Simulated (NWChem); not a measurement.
|  | SMILES | formula | geometry optimised at |
|---|---|---|---|
| A | [F][GeH2][F] | GeH2F2 | PBE0/def2-SVP |
| B | [OH][Be][SH] | BeH2SO | PBE-D3(BJ)/def2-SVP |
| C | [CH3][La]([CH3])[F] | C2H6FLa | PBE0/def2-SVP |
| D | [OH][SbH][OH] | SbH3O2 | PBE0/def2-SVP |

Question: Rank by dipole moment, lowest first, as NWChem gives it at LRC-wPBEh/def2-SVP; def2 core potentials past Kr. Flexible species stand in one conformer each, which need not be the lowest.

Answer: D (1.14 D), B (2.19 D), A (2.58 D), C (5.23 D)
